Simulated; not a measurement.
Species: the fermium ion Fm2+. Configuration: [Rn] 5f12. All-electron calculation, Dirac Kohn-Sham, LDA (Slater exchange, Perdew-Wang correlation), spin-unpolarised, spherical densities, point nucleus; open shells fill j = l - 1/2 first. Program: a radial shooting solver on a logarithmic mesh with Libxc functionals.

Normalised radial functions P(r) = r R(r) (large component), r in bohr:

```
   r/bohr * 6p3/2, o 5f5/2 (the largest magnitude, 1.03, reaches the edge; | marks zero, & curves that meet)
 0.001413                             &
 0.001632                             &
   0.0019                             &
 0.002194                             &
 0.002554                             &
  0.00295                             &
 0.003406                             &
 0.003966                             &
  0.00458                             o*
 0.005332                             o*
 0.006158                             o*
 0.007111                             o*
 0.008279                             o*
 0.009561                             o *
  0.01113                             o *
  0.01285                             o  *
  0.01485                             o  *
  0.01728                             o   *
  0.01996                             o   *
  0.02324                             o   *
  0.02683                             o   *
  0.03124                             o   *
  0.03608                             |o  *
  0.04167                             |o *
  0.04851                             |o*
  0.05602                             * o
  0.06521                           * |  o
  0.07531                         *   |   o
  0.08698                        *    |    o
   0.1013                       *     |      o
   0.1169                        *    |        o
   0.1361                          *  |          o
   0.1572                             *            o
    0.183                             |   *         o
   0.2114                             |      *      o
   0.2441                             |       *    o
   0.2842                             |      *  o
   0.3282                             |  * o
   0.3821                          *o |
   0.4413                    o*       |
   0.5096             o   *           |
   0.5933       o          *          |
   0.6852    o                 *      |
   0.7977  o                          |*
   0.9212   o                         |        *
    1.064     o                       |               *
    1.239        o                    |                     *
     1.43            o                |                       *
    1.665                o            |                      *
    1.923                   o         |                   *
    2.239                      o      |              *
    2.586                        o    |          *
    2.986                          o  |      *
    3.476                           o |   *
    4.015                            o| *
    4.674                            o|*
    5.397                             &
```

6p3/2: eigenvalue -36.621 eV, 4 radial nodes at r = 0.0561, 0.157, 0.355, 0.789 bohr, <r> = 1.68 bohr, 90 % of the charge inside 2.44 bohr. 5f5/2: eigenvalue -20.750 eV, 1 radial node at r = 0.367 bohr, <r> = 1.09 bohr, 90 % of the charge inside 1.76 bohr.

Cost: the run behind this took 0.17 s of wall time on one thread (processor not recorded).
